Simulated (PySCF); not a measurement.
# Structure from NMR data

An unknown has the formula C$_{5}$H$_{6}$FNSi. Its calculated NMR data are:

1H NMR (400 MHz, computed): δ 6.58 (m, 1H), 5.31 (m, 1H), 5.29 (m, 1H), 3.50 (m, 1H), 3.31 (m, 1H), 2.41 (m, 1H).

13C{1H} NMR (computed): δ 162.7 (CH), 126.4 (C), 115.5 (C), 34.7 (CH2), 6.8 (CH).

Level of theory: shielding tensors at PBE0/pcSseg-1 (GIAO), GFN2-xTB geometry, in PySCF 2.14 (non-relativistic, no solvent model, one conformer).

Scale: 1H, 13C vs TMS (reference shieldings calculated alike).

Q: Which of these isomers gave the spectra?
A. CC#C[C@H](C#N)[SiH2]F
B. Fc1ccc([SiH3])nc1
C. C[C@@H](F)[SiH2]C#CC#N
D. N#C[C@H]1C/C(=C\F)[SiH2]1
E. N#C[C@H]1C/C(=C/F)[SiH2]1
F. C[C@H]1[SiH2]C(F)=C1C#N

A: D. 

The formula gives 4 degrees of unsaturation (1 ring in the answer). 5 carbon signals for 5 carbons: no two carbons are equivalent. Carbon types of the structure: 2 × C, 2 × CH, 1 × CH2, leaving 2 H on heteroatoms. δC 162.7: alkene CH; as expected for a trigonal carbon in a double bond. δC 126.4: nitrile carbon; this is the usual window of a C≡N carbon, which has no attached hydrogen. δC 115.5: fully substituted alkene carbon; as expected for a trigonal carbon in a double bond. δC 34.7: allylic sp3 CH2; aliphatic region, no heteroatom directly attached. δC 6.8: sp3 CH bonded to Si, α to a nitrile; an electropositive neighbour leaves it electron-rich and shielded.

The others: C[C@H]1[SiH2]C(F)=C1C#N would give 4 signals for carbon-bound and other non-exchanging H, not 6; N#C[C@H]1C/C(=C/F)[SiH2]1 has carbons computed at 165.5, 126.4, 118.0, 33.4, 7.2; CC#C[C@H](C#N)[SiH2]F would give 4 signals for carbon-bound and other non-exchanging H, not 6; C[C@@H](F)[SiH2]C#CC#N would give 4 signals for carbon-bound and other non-exchanging H, not 6; Fc1ccc([SiH3])nc1 would give 4 signals for carbon-bound and other non-exchanging H, not 6.

Splittings by 19F in the carbon and heteronuclear signals aren't shown, as no couplings were computed. Shifts are as computed. Against solution values, carbons near 30 ppm lie about +3 ppm off and those near 130 ppm about +5 ppm. Of 1211 compounds with measured shifts, 218 miss one by over three times the rms of a fit or turn the order of signals round; such compounds aren't used in these exercises. Multiplicities follow the n + 1 count of equivalent neighbours, as no J values were calculated; m marks all less simple cases, F and P coupling included.

Timing: 6 timed runs behind this (PBE0/pcSseg-1 NMR shielding; inputs of 14 atoms) took 25 to 91 s of wall time each (median 39 s), on one thread of various Arm Neoverse and Intel Xeon processors. The hosts were shared with other jobs, which can slow a run.
